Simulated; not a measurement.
Complexes of Os with 6 d electrons: r2SCAN-D4/def2-TZVP single points on relaxed structures, gas phase. Core potentials for Os, no spin–orbit coupling. Binding counts from free atoms in the multiplicity of their measured ground term, without zero-point energy. Singlets are spin-restricted. Names give formal oxidation states. A dash marks a value that wasn't run or was left out as unsound. The structures are stationary points that may keep the symmetry of their start. Remarks come from the PBE and PBE0 runs and from stability tests at other levels; not every state was tested. HOMO above LUMO (over both spins in singlets and doublets, within one spin in higher multiplets; at PBE or PBE0), or a gap under 0.15 eV within one spin, warns that the state may not be the lowest or that an electron is smeared out.

```csv
species,atoms,state,geometry,HOMO (eV),LUMO (eV),gap (eV),vertical IE (eV),binding per atom (eV),lowest of the spins relaxed,point group (within 0.1 Å),remarks
cis-OsH2(PH3)4 (P4OsH14),19,singlet,PBE-D4/def2-SVP,-5.09,-0.26,4.83,7.35,2.93,–,C2v,no other spin run
OsCpCl(PF3)2 (C5H5ClF6OsP2),20,singlet,PBE-D4/def2-SVP,-5.69,-2.38,3.31,–,4.59,–,–,–
OsCp(CO)2(CN) (C8H5NO2Os),17,singlet,PBE-D4/def2-SVP,-6.30,-2.21,4.08,8.69,5.42,"singlet, of singlet/triplet",–,–
[OsCp(CO)2(PF3)]+ (C7H5F3O2OsP⁺),19,singlet,PBE-D4/def2-SVP,-11.46,-6.47,4.99,–,–,–,–,–
OsCO octafluoroporphyrin (C21H4F8N4OOs),39,singlet,r2SCAN-D4/def2-SVP,-5.65,-3.61,2.04,7.46,5.62,"singlet, of singlet/triplet",C4v,"restricted SCF unstable in HF, gap within one spin near zero at PBE or PBE0 (+1 doublet)"
```

The gap (eV) runs from 2.04 (OsCO octafluoroporphyrin) to 4.99 ([OsCp(CO)2(PF3)]+). The vertical IE (eV) runs from 7.35 (cis-OsH2(PH3)4) to 8.69 (OsCp(CO)2(CN)).

Timing: 22 of the runs behind this (inputs of 17 to 39 atoms) took 2.7 s to 2.3 min of wall time each (median 12 s), on 2 to 6 threads of various AMD EPYC and Intel Xeon processors, plus one NVIDIA H100 GPU for 12 of the runs. The hosts and some GPUs were shared with other jobs. The program was a development build.
